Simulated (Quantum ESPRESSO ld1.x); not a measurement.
Species: Bk IV. Configuration: [Rn] 5f8. Method: Dirac Kohn-Sham, revPBE, spin-unpolarised, spherical densities, point nucleus; open shells are shared between the two j in proportion to 2j + 1; computed with ld1.x of Quantum ESPRESSO 7.5.

Unscreened Slater integrals over Kohn-Sham orbitals (hartree). Large and small components are both included.

| integral | value |
|---|---|
| F0(5f7/2,5f7/2) | 0.77330 |
| F2(5f7/2,5f7/2) | 0.38219 |
| F4(5f7/2,5f7/2) | 0.24872 |
| F6(5f7/2,5f7/2) | 0.18229 |
| F0(5f7/2,5f5/2) | 0.78358 |
| F2(5f7/2,5f5/2) | 0.38752 |
| F4(5f7/2,5f5/2) | 0.25233 |
| G2(5f7/2,5f5/2) | 0.38697 |
| G4(5f7/2,5f5/2) | 0.25204 |
| G6(5f7/2,5f5/2) | 0.18480 |
| F0(5f7/2,6p3/2) | 0.60464 |
| F2(5f7/2,6p3/2) | 0.26356 |
| G2(5f7/2,6p3/2) | 0.16900 |
| G4(5f7/2,6p3/2) | 0.12540 |
| F0(5f7/2,6p1/2) | 0.67123 |
| G4(5f7/2,6p1/2) | 0.16962 |
| F0(5f7/2,6s1/2) | 0.71569 |
| G3(5f7/2,6s1/2) | 0.22775 |
| F0(5f5/2,5f5/2) | 0.79426 |
| F2(5f5/2,5f5/2) | 0.39336 |
| F4(5f5/2,5f5/2) | 0.25636 |
| F0(5f5/2,6p3/2) | 0.60895 |
| F2(5f5/2,6p3/2) | 0.26114 |
| G2(5f5/2,6p3/2) | 0.16202 |
| G4(5f5/2,6p3/2) | 0.12105 |
| F0(5f5/2,6p1/2) | 0.67726 |
| G2(5f5/2,6p1/2) | 0.22849 |
| F0(5f5/2,6s1/2) | 0.72307 |
| G3(5f5/2,6s1/2) | 0.22438 |
| F0(6p3/2,6p3/2) | 0.53279 |
| F2(6p3/2,6p3/2) | 0.29243 |
| F0(6p3/2,6p1/2) | 0.56886 |
| G2(6p3/2,6p1/2) | 0.28936 |
| F0(6p3/2,6s1/2) | 0.59008 |
| G1(6p3/2,6s1/2) | 0.34257 |
| F0(6p1/2,6p1/2) | 0.61749 |
| F0(6p1/2,6s1/2) | 0.64728 |
| G1(6p1/2,6s1/2) | 0.44597 |
| F0(6s1/2,6s1/2) | 0.68321 |

Run time: the run behind this took 2.2 s (wall time) on one thread (processor not recorded).
